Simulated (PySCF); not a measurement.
Exercise with solution: oscillator strength and radiative lifetime

B(H)(F)2(NH3) (BF2H4N), SMILES FBF.N (of its parts, which are bonded in the computed structure), neutral, multiplicity 1.

Coordinates come from a r2SCAN-D4/def2-SVP optimisation.

PySCF with TDDFT-B3LYP/def2-SVPD puts the first singlet state with f over 0.02 at 6.78 eV (vertical), with the transition dipole (0.509, -0.186, 0.000) in atomic units.

Question: Find the oscillator strength, the wavelength and the radiative lifetime that this transition would have in vacuum if emission retraced absorption.

Answer: 
|μ|² = 0.2937 au, so |μ| = 1.38 D. ΔE = 6.78/27.211 = 0.2492 hartree. f = (2/3) ΔE |μ|² = 0.049 (the program prints 0.049).
λ = 1239.84/6.78 = 183 nm; ν = 54684 cm⁻¹.
Einstein's coefficient A = 0.6670 ν² f s⁻¹ (ν in cm⁻¹) = 9.7e7 s⁻¹, so τ = 1/A = 10 ns. This state is S1. The figure is the radiative limit of this one transition; relaxation, internal conversion, crossing to triplets and a medium change what is measured.
